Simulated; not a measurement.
Reactions of `C[S][Cd][OH]`.

Program: an electronic-structure code. Geometries: PBE0-D4/def2-TZVP. ΔE: electronic, gas phase. CCSD(T)/CBS is the MP2 limit (def2-TZVPP, def2-QZVPP) plus CCSD(T) − MP2 in def2-TZVPP, frozen cores. This one scheme is used for every species. def2 core potentials past Kr. For Br, Cd outer-core shells are correlated without core-valence functions, which leaves a few kJ/mol of doubt a bond. Scalar relativity is left out up to krypton. Each species was taken in one conformer, which may not be the lowest.

```tsv
reaction	HF/CBS(def2) (kJ/mol)	CCSD(T)/CBS(def2) (kJ/mol)
`C[S][Cd][OH]` + `CCC` → `C[CH2][Cd][OH]` + `CSC`	131	107
`C[S][Cd][OH]` + H–F → `[OH][Cd][F]` + CH₃SH	28	51
`C[S][Cd][OH]` + HCl → `[OH][Cd][Cl]` + CH₃SH	-66	-39
`C[S][Cd][OH]` + NH₃ → `C[S][Cd][NH2]` + H₂O	25	16
`C[S][Cd][OH]` + HBr → `[OH][Cd][Br]` + CH₃SH	-93	-64
`C[S][Cd][OH]` + H₂O → `[OH][Cd][OH]` + CH₃SH	76	80
`C[S][Cd][OH]` + `CNC` → `C[S][Cd][N](C)C` + H₂O	49	27
`C[S][Cd][OH]` + `NBBr` → `CNBBr` + `[OH][Cd][SH]`	-3	4
`C[S][Cd][OH]` + `OC(O)F` → `CC(O)(O)F` + `[OH][Cd][SH]`	-59	-57
`C[S][Cd][OH]` + H–F → `C[S][Cd][F]` + H₂O	-51	-32
```

Largest T1 diagnostic: 0.017, for `[OH][Cd][F]`.

Wall times of runs on species here: PBE0-D4/def2-TZVP vibrational analysis (22 runs), 0.8 s to 2.3 min each. They ran on 2 to 4 threads of various AMD EPYC, Arm Neoverse and Intel Xeon processors (where recorded), plus one NVIDIA H100 GPU for one of the runs. Some shared hosts and GPUs; development build.
